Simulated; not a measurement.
Relaxation of [SeO2Cl]− (start shape: T-shaped, trans O/O). Method: PBE-D3(BJ)/def2-TZVPD, restricted.

Input:
```yaml
crystal:
  periodic: [false, false, false]
  atoms:
    - { symbol: Se, position_ang: [-0.533, 0.0, 0.0] }
    - { symbol: O, position_ang: [-0.533, 0.0, 1.6075] }
    - { symbol: O, position_ang: [-0.533, 0.0, -1.6075] }
    - { symbol: Cl, position_ang: [1.5989, 0.0, 0.0] }
basis:
  gaussian: { orbitals: def2-TZVPD }
hamiltonian:
  xc: pbe
  dispersion: d3bj
total_charge: -1
magnetization:
  spin_polarized: false
relax:
  f_tol: 0.004
  max_steps: 150
  escape_saddle: false
```

Output:

```
[...]
mean field -81950.86863152 eV, -3011.6388739146 hartree, gradient 3.1e-5 eV, S^2 0.000000; 0 other end points of the search recorded, 0 dependent functions left out
the calculation of the forces begins
reference -81950.86868506 eV, -3011.6388758821 hartree; 34, 34 occupied and 149, 149 virtual orbitals, 1071 factors
relax step  21: F+E_penalty+E_count = -81950.93254737 eV  Δ(F+E_penalty+E_count) = -2.167e-1 eV  max|allowed force component| = 1.390e0 eV/Å  Δτ_max = 0.1950 Å  (43 SCF iters, accepted)
these checks for a lower state are left out or cut short: starts, cluster_reference, orbital_swaps, neighbouring_geometries, increment
integrals: 0.11 GiB planned
1071 factors; their error is unknown
mean field: 0.69 GiB planned
mean field -81951.09621923 eV, -3011.6472376085 hartree, gradient 1.3e-5 eV, S^2 0.000000; 0 other end points of the search recorded, 0 dependent functions left out
the calculation of the forces begins
reference -81951.09627208 eV, -3011.6472395509 hartree; 34, 34 occupied and 149, 149 virtual orbitals, 1071 factors
relax step  22: F+E_penalty+E_count = -81951.16474786 eV  Δ(F+E_penalty+E_count) = -2.322e-1 eV  max|allowed force component| = 1.284e0 eV/Å  Δτ_max = 0.1956 Å  (42 SCF iters, accepted)
these checks for a lower state are left out or cut short: starts, cluster_reference, orbital_swaps, neighbouring_geometries, increment
integrals: 0.11 GiB planned
1071 factors; their error is unknown
mean field: 0.70 GiB planned
mean field -81951.34619102 eV, -3011.6564239026 hartree, gradient 1.8e-5 eV, S^2 0.000000; 0 other end points of the search recorded, 0 dependent functions left out
the calculation of the forces begins
reference -81951.34624262 eV, -3011.6564257986 hartree; 34, 34 occupied and 149, 149 virtual orbitals, 1071 factors
relax step  23: F+E_penalty+E_count = -81951.42066119 eV  Δ(F+E_penalty+E_count) = -2.559e-1 eV  max|allowed force component| = 8.201e-1 eV/Å  Δτ_max = 0.1966 Å  (41 SCF iters, accepted)
these checks for a lower state are left out or cut short: starts, cluster_reference, orbital_swaps, neighbouring_geometries, increment
integrals: 0.11 GiB planned
1071 factors; their error is unknown
mean field: 0.70 GiB planned
mean field evaluation 416: about -81951.4097 eV, gradient 1.9e-5 eV
mean field -81951.40968709 eV, -3011.6587573400 hartree, gradient 1.9e-5 eV, S^2 0.000000; 0 other end points of the search recorded, 0 dependent functions left out
the calculation of the forces begins
reference -81951.40973844 eV, -3011.6587592270 hartree; 34, 34 occupied and 149, 149 virtual orbitals, 1071 factors
relax step  24: F+E_penalty+E_count = -81951.48558460 eV  Δ(F+E_penalty+E_count) = -6.492e-2 eV  max|allowed force component| = 6.909e-1 eV/Å  Δτ_max = 0.0603 Å  (34 SCF iters, accepted)
these checks for a lower state are left out or cut short: starts, cluster_reference, orbital_swaps, neighbouring_geometries, increment
integrals: 0.11 GiB planned
1071 factors; their error is unknown
mean field: 0.71 GiB planned
mean field -81951.59025536 eV, -3011.6653931017 hartree, gradient 1.1e-5 eV, S^2 0.000000; 0 other end points of the search recorded, 0 dependent functions left out
the calculation of the forces begins
reference -81951.59030529 eV, -3011.6653949365 hartree; 34, 34 occupied and 149, 149 virtual orbitals, 1071 factors
relax step  25: F+E_penalty+E_count = -81951.67121121 eV  Δ(F+E_penalty+E_count) = -1.856e-1 eV  max|allowed force component| = 6.061e-1 eV/Å  Δτ_max = 0.1981 Å  (35 SCF iters, accepted)
these checks for a lower state are left out or cut short: starts, cluster_reference, orbital_swaps, neighbouring_geometries, increment
integrals: 0.12 GiB planned
1071 factors; their error is unknown
mean field: 0.72 GiB planned
mean field -81951.72725541 eV, -3011.6704277606 hartree, gradient 8.4e-6 eV, S^2 0.000000; 0 other end points of the search recorded, 0 dependent functions left out
the calculation of the forces begins
reference -81951.72730417 eV, -3011.6704295522 hartree; 34, 34 occupied and 149, 149 virtual orbitals, 1071 factors
relax step  26: F+E_penalty+E_count = -81951.81256811 eV  Δ(F+E_penalty+E_count) = -1.414e-1 eV  max|allowed force component| = 3.381e-1 eV/Å  Δτ_max = 0.1970 Å  (36 SCF iters, accepted)
these checks for a lower state are left out or cut short: starts, cluster_reference, orbital_swaps, neighbouring_geometries, increment
integrals: 0.12 GiB planned
1071 factors; their error is unknown
mean field: 0.73 GiB planned
mean field -81951.79304072 eV, -3011.6728453259 hartree, gradient 1.3e-5 eV, S^2 0.000000; 0 other end points of the search recorded, 0 dependent functions left out
the calculation of the forces begins
reference -81951.79308871 eV, -3011.6728470896 hartree; 34, 34 occupied and 149, 149 virtual orbitals, 1071 factors
relax step  27: F+E_penalty+E_count = -81951.88262512 eV  Δ(F+E_penalty+E_count) = -7.006e-2 eV  max|allowed force component| = 3.143e-1 eV/Å  Δτ_max = 0.1988 Å  (38 SCF iters, accepted)
these checks for a lower state are left out or cut short: starts, cluster_reference, orbital_swaps, neighbouring_geometries, increment
integrals: 0.12 GiB planned
1071 factors; their error is unknown
mean field: 0.73 GiB planned
mean field evaluation 448: about -81951.7954 eV, gradient 1.8e-5 eV
mean field -81951.79536608 eV, -3011.6729307814 hartree, gradient 1.7e-5 eV, S^2 0.000000; 0 other end points of the search recorded, 0 dependent functions left out
the calculation of the forces begins
reference -81951.79541410 eV, -3011.6729325463 hartree; 34, 34 occupied and 149, 149 virtual orbitals, 1071 factors
relax step  28: F+E_penalty+E_count = -81951.88476308 eV  Δ(F+E_penalty+E_count) = -2.138e-3 eV  max|allowed force component| = 5.450e-2 eV/Å  Δτ_max = 0.0113 Å  (34 SCF iters, accepted)
these checks for a lower state are left out or cut short: starts, cluster_reference, orbital_swaps, neighbouring_geometries, increment
integrals: 0.12 GiB planned
1071 factors; their error is unknown
mean field: 0.73 GiB planned
mean field -81951.79549241 eV, -3011.6729354239 hartree, gradient 1.7e-5 eV, S^2 0.000000; 0 other end points of the search recorded, 0 dependent functions left out
the calculation of the forces begins
reference -81951.79554041 eV, -3011.6729371880 hartree; 34, 34 occupied and 149, 149 virtual orbitals, 1071 factors
relax step  29: F+E_penalty+E_count = -81951.88494459 eV  Δ(F+E_penalty+E_count) = -1.815e-4 eV  max|allowed force component| = 2.370e-2 eV/Å  Δτ_max = 0.0025 Å  (35 SCF iters, accepted)
these checks for a lower state are left out or cut short: starts, cluster_reference, orbital_swaps, neighbouring_geometries, increment
integrals: 0.12 GiB planned
1071 factors; their error is unknown
mean field: 0.73 GiB planned
mean field -81951.79548493 eV, -3011.6729351491 hartree, gradient 1.7e-5 eV, S^2 0.000000; 0 other end points of the search recorded, 0 dependent functions left out
the calculation of the forces begins
reference -81951.79553292 eV, -3011.6729369128 hartree; 34, 34 occupied and 149, 149 virtual orbitals, 1071 factors
relax step  30: F+E_penalty+E_count = -81951.88496741 eV  Δ(F+E_penalty+E_count) = -2.281e-5 eV  max|allowed force component| = 6.366e-3 eV/Å  Δτ_max = 0.0017 Å  (34 SCF iters, accepted)
these checks for a lower state are left out or cut short: starts, cluster_reference, orbital_swaps, neighbouring_geometries, increment
integrals: 0.12 GiB planned
1071 factors; their error is unknown
mean field: 0.73 GiB planned
mean field -81951.79550831 eV, -3011.6729360085 hartree, gradient 1.1e-5 eV, S^2 0.000000; 0 other end points of the search recorded, 0 dependent functions left out
the calculation of the forces begins
reference -81951.79555631 eV, -3011.6729377724 hartree; 34, 34 occupied and 149, 149 virtual orbitals, 1071 factors
relax step  31: F+E_penalty+E_count = -81951.88497172 eV  Δ(F+E_penalty+E_count) = -4.312e-6 eV  max|allowed force component| = 3.559e-3 eV/Å  Δτ_max = 0.0011 Å  (28 SCF iters, accepted)
integrals: 0.12 GiB planned
1071 factors; their error is unknown
mean field: 0.73 GiB planned
mean field evaluation 480: about -81951.7697 eV, gradient 4.3e0 eV
mean field -81951.79550831 eV, -3011.6729360085 hartree, gradient 1.1e-5 eV, S^2 0.000000; 1 other end points of the search recorded, 0 dependent functions left out
the calculation of the forces begins
reference -81951.79555631 eV, -3011.6729377724 hartree; 34, 34 occupied and 149, 149 virtual orbitals, 1071 factors
Total energy: -81951.88501972 eV, -3011.6762254918 hartree
Atom 0 at    -0.386314    -0.478191     0.000000 Å, force    -0.003559    -0.003048     0.000000 eV/Å
Atom 1 at    -0.869819     0.329335     1.360515 Å, force     0.000706     0.000981     0.001441 eV/Å
Atom 2 at    -0.869819     0.329335    -1.360515 Å, force     0.000706     0.000981    -0.001441 eV/Å
Atom 3 at     2.125853    -0.180478     0.000000 Å, force     0.002147     0.001086     0.000000 eV/Å
Dipole moment:    -0.282330    -0.549149    -0.000000 e Å
```

Vibrations at the relaxed geometry, end of the output:

```
these checks for a lower state are left out or cut short: stability, starts, cluster_reference, orbital_swaps, neighbouring_geometries, increment
integrals: 0.12 GiB planned
1071 factors; their error is unknown
mean field: 0.73 GiB planned
mean field -81951.79550001 eV, -3011.6729357034 hartree, gradient 2.0e-6 eV, S^2 0.000000; 0 other end points of the search recorded, 0 dependent functions left out
the calculation of the forces begins
reference -81951.79554801 eV, -3011.6729374672 hartree; 34, 34 occupied and 149, 149 virtual orbitals, 1071 factors
Total energy: -81951.88501259 eV, -3011.6762252300 hartree
Atom 0 at    -0.386315    -0.478191     0.000000 Å, force    -0.004263    -0.003600    -0.000000 eV/Å
Atom 1 at    -0.869819     0.329335     1.360515 Å, force     0.000948     0.001137     0.001400 eV/Å
Atom 2 at    -0.869819     0.329335    -1.360515 Å, force     0.000948     0.001137    -0.001400 eV/Å
Atom 3 at     2.125853    -0.180478     0.000000 Å, force     0.002367     0.001327    -0.000000 eV/Å
Dipole moment:    -0.282328    -0.549149    -0.000000 e Å
Vibrations: 154.53 169.11 258.60 354.46 870.24 887.53 cm⁻¹, zero-point energy 0.167036 eV
```

Outcome: the intended bonds are there, in a shape that is pyramidal, angles summing to 318°; minimum. The run left the plane of its flat start without a push: numerical noise or an electronic solution of lower symmetry broke it. Bonds are judged by distance (1.2 times the sum of covalent radii, 1.32 for bridging hydrogen, 1.5 where pieces are held stiffly; atoms across a flat four-ring of two O, N, S or halogen bridges, and doubly bridged s-block atoms, are not joined).
